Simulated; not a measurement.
Results of a calculation; reference values are marked as such.
All-electron atom: Pr3+ in [Kr] 4d10 4f2 5s2 5p5.5 6s0.5 (fractional occupations, a model configuration).

Level of theory: scalar-relativistic Kohn-Sham, TASK exchange with Perdew-Wang LDA correlation, spin-unpolarised, spherical densities, finite nucleus; meta-GGA in the generalised Kohn-Sham scheme; Fermi nuclear charge, rms radius 4.8919 fm (a radial shooting solver on a logarithmic mesh with Libxc functionals).

Energy parts (eV):
part                      energy
total                 -251279.14
kinetic                266836.01
electron-nucleus      -607805.33
Hartree                 95491.78
exchange-correlation    -5801.59

Orbitals (lengths in bohr, moments of r in powers of bohr):
orbital  occ.  eigenvalue (eV)      <r^2>      <r>      <r^4>
1s          2        -41917.01  0.0007909  0.02411  1.652e-06
2s          2        -6798.237    0.01256   0.1031  0.0002712
2p          6        -6085.247    0.01003  0.09062  0.0001991
3s          2        -1502.513    0.08484   0.2724    0.01091
3p          6        -1275.783    0.08485   0.2705    0.01140
3d         10        -956.5883    0.07223   0.2476   0.009394
4s          2        -329.6883     0.4386   0.6233     0.2805
4p          6        -254.7889     0.4945   0.6593     0.3671
4d         10        -146.7967     0.6086   0.7241     0.6065
5s          2         -70.5061      2.417    1.468      8.459
5p        5.5         -50.5640      3.079    1.655      14.01
4f          2         -31.6644      1.241   0.9882      3.677
6s        0.5         -19.6812      13.99    3.538      277.3

The highest occupied level is 6s at -19.681 eV. The electron density at the nucleus is 4.347e+05 e/bohr^3 (large components only).

Cost: the run behind this took 0.13 s of wall time on one thread (processor not recorded).
